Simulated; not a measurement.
Geometry optimisation, DFT LDA, scalar-relativistic, plane waves, PAW.

Input file:

```yaml
crystal:
  lattice:
    - [6.64, 0.0, 0.0]
    - [-3.32, 5.750409, 0.0]
    - [0.0, 0.0, 14.15]
  atoms:
    - { symbol: W, position: [0.0, 0.0, 0.1819788] }
    - { symbol: Se, position: [0.3333333, 0.1666667, 0.2932862] }
    - { symbol: Se, position: [0.3333333, 0.1666667, 0.0706714] }
    - { symbol: W, position: [0.0, 0.5, 0.1819788] }
    - { symbol: Se, position: [0.3333333, 0.6666667, 0.2932862] }
    - { symbol: Se, position: [0.3333333, 0.6666667, 0.0706714] }
    - { symbol: W, position: [0.5, 0.0, 0.1819788] }
    - { symbol: Se, position: [0.8333333, 0.1666667, 0.2932862] }
    - { symbol: Se, position: [0.8333333, 0.1666667, 0.0706714] }
    - { symbol: W, position: [0.5, 0.5, 0.1819788] }
    - { symbol: Se, position: [0.8333333, 0.6666667, 0.2932862] }
    - { symbol: Se, position: [0.8333333, 0.6666667, 0.0706714] }
    - { symbol: C, position: [0.3310048, 0.9151006, 0.4621908] }
    - { symbol: H, position: [0.1549863, 0.8558223, 0.4367491] }
    - { symbol: H, position: [0.3912021, 0.7989773, 0.4367491] }
    - { symbol: H, position: [0.4485349, 1.0910777, 0.4367491] }
    - { symbol: H, position: [0.3310048, 0.9151006, 0.5392226] }
basis:
  ecutwfc: 420.0
kpoints:
  mp_grid: { grid: [2, 2, 1] }
hamiltonian:
  xc: lda
scf:
  occupations: { method: gaussian, width: 0.05 }
  lower_state_search: "off"
relax:
  f_tol: 0.03
  max_steps: 60
  adjacent_minimum: "off"
output:
  write_density: true
  write_potential: true
  elf: true
  volumetric_format: npy
```

Run as:

```bash
$ dft run input.yaml --threads 2 --pin off --max-ram 5120MiB --backend cpu --events-out ev --progress --plain --runs-dir out
```

Problem. Where does it end, and by what steps?

Solution. It converged. The force dipped under the threshold on the way, but the program's further checks kept it going. Limits of this set-up: coarse k mesh, slab without dipole correction, no dispersion correction for a molecule that may bind weakly. After 15 steps the energy has fallen by 0.859 eV; H15 moved furthest, 1.25 Å.

```csv
step,energy less start (eV),largest force component (eV/Å),accepted
0,0.0000,1.241,yes
1,-0.4930,0.914,yes
2,-0.7769,0.247,yes
3,-0.8367,0.076,yes
4,-0.8446,0.020,yes
5,-0.8467,0.063,yes
6,-0.8476,0.089,yes
7,-0.8488,0.156,yes
8,-0.8508,0.136,yes
9,-0.8532,0.172,yes
10,-0.8556,0.135,yes
11,-0.8574,0.064,yes
12,-0.8582,0.024,yes
13,-0.8582,0.024,yes
14,-0.8585,0.027,yes
15,-0.8587,0.028,yes
```

```xyz
17
Lattice="6.6400 0.0000 0.0000 -3.3200 5.7504 0.0000 0.0000 0.0000 14.1500" Properties=species:S:1:pos:R:3
W -0.014 0.055 2.352
Se 1.644 1.019 3.985
Se 1.646 1.011 0.714
W -1.673 2.930 2.351
Se -0.010 3.883 3.985
Se -0.015 3.889 0.713
W 3.304 0.053 2.353
Se 4.965 1.012 3.989
Se 4.965 1.012 0.718
W 1.647 2.930 2.345
Se 3.306 3.888 3.986
Se 3.309 3.890 0.714
C -0.805 5.132 7.084
H -1.705 4.865 6.512
H -0.262 4.217 7.356
H -0.158 5.769 6.462
H -1.096 5.678 7.991
```

Whether the end is a true minimum wasn't checked by a vibrational analysis.

Time of the run: 65 s on 2 threads of Intel(R) Xeon(R) Platinum 8488C (Sapphire Rapids) (shared host), peak memory 1 GiB.
